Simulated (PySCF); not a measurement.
## Ionisation energy along the 8-electron series

Calculated with PySCF 2.14 and a two-component X2C-1e Hamiltonian (Gaussian nucleus, no Breit or QED terms), each ion in its own even-tempered basis scaled to its charge; GMP2 freezes nothing and drops the highest virtual spinors. Values in eV. NIST values: (m) measured, (s) semi-empirical, (t) theoretical.

```tsv
ion	configuration	GHF (spin-free)	GMP2 (spin-free)	GHF (screened spin-orbit)	GMP2 (screened spin-orbit)	NIST
Th⁸²⁺	[He] 2s2 2p4	25866.9	25868.8	24962.8	24963.5	24940 ± 170 (t)
Pa⁸³⁺	[He] 2s2 2p4	26518.7	26520.7	25568.1	25568.8	25540 ± 190 (t)
U⁸⁴⁺	[He] 2s2 2p4	27180.2	27182.1	26181.2	26181.9	26150 ± 200 (t)
```

Between Z = 90 and Z = 92 the GMP2 (screened spin-orbit) value grows as Z to the power 2.17.
